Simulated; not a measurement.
All-electron atom: Er IV in [Kr] 4d10 4f11 5s2 5p5 6p1 (not the ground configuration).

Method: scalar-relativistic Kohn-Sham, LDA (Slater exchange, Perdew-Wang correlation), spin-polarised, spherical densities, point nucleus; open shells are filled with parallel spins first (spin-orbit coupling, left out, can overturn this in heavy ions); computed with a radial shooting solver on a logarithmic mesh with Libxc functionals.

Energy parts (eV):
total: -355791.64
kinetic: 385704.90
electron-nucleus: -870883.80
Hartree: 136680.64
exchange-correlation: -7293.38

Orbitals (lengths in bohr, moments of r in powers of bohr; <r^-3> diverges for s and p1/2):
| orbital | occ. | eigenvalue (eV) | <r^-3> | <r^2> |
|---|---|---|---|---|
| 1s up | 1 | -57366.22 | - | 0.0005685 |
| 1s down | 1 | -57366.12 | - | 0.0005685 |
| 2s up | 1 | -9672.431 | - | 0.008844 |
| 2s down | 1 | -9672.309 | - | 0.008844 |
| 2p up | 3 | -8562.840 | 14310 | 0.007191 |
| 2p down | 3 | -8562.710 | 14310 | 0.007191 |
| 3s up | 1 | -2199.287 | - | 0.05816 |
| 3s down | 1 | -2197.842 | - | 0.05812 |
| 3p up | 3 | -1861.804 | 3081 | 0.05853 |
| 3p down | 3 | -1860.359 | 3083 | 0.05848 |
| 3d up | 5 | -1438.454 | 409.1 | 0.04881 |
| 3d down | 5 | -1437.313 | 409.5 | 0.04875 |
| 4s up | 1 | -467.2745 | - | 0.2915 |
| 4s down | 1 | -464.3884 | - | 0.2916 |
| 4p up | 3 | -356.1212 | 699.8 | 0.3304 |
| 4p down | 3 | -353.2727 | 699.1 | 0.3305 |
| 4d up | 5 | -207.2068 | 78.14 | 0.3937 |
| 4d down | 5 | -204.3903 | 78.03 | 0.3940 |
| 5s up | 1 | -89.9560 | - | 1.652 |
| 5s down | 1 | -87.8018 | - | 1.668 |
| 5p up | 3 | -62.6182 | 100.5 | 2.217 |
| 5p down | 2 | -60.7255 | 98.55 | 2.246 |
| 4f up | 7 | -44.1912 | 11.45 | 0.7255 |
| 4f down | 4 | -41.4636 | 11.35 | 0.7426 |
| 5d up | 0 | -30.4485 | 6.324 | 4.403 |
| 5d down | 0 | -28.9862 | 6.131 | 4.468 |
| 6s up | 0 | -27.4813 | - | 9.024 |
| 6s down | 0 | -26.1339 | - | 9.134 |
| 6p up | 1 | -21.0861 | 18.04 | 12.52 |
| 6p down | 0 | -19.7906 | 17.59 | 12.98 |

The highest occupied level is 6p up at -21.086 eV. The configuration is held as typed, so some empty levels lie below it. The density falls to 0.001 e/bohr^3 at r = 4.27 bohr. Summed over all electrons, <r^2> = 42.55 bohr^2, which gives a Langevin (diamagnetic) susceptibility term of -33.7 x 10^-6 cm^3/mol. Spin moment in Bohr magnetons: 5.

The calculation behind this took 0.41 s (wall time) on one thread (processor not recorded).
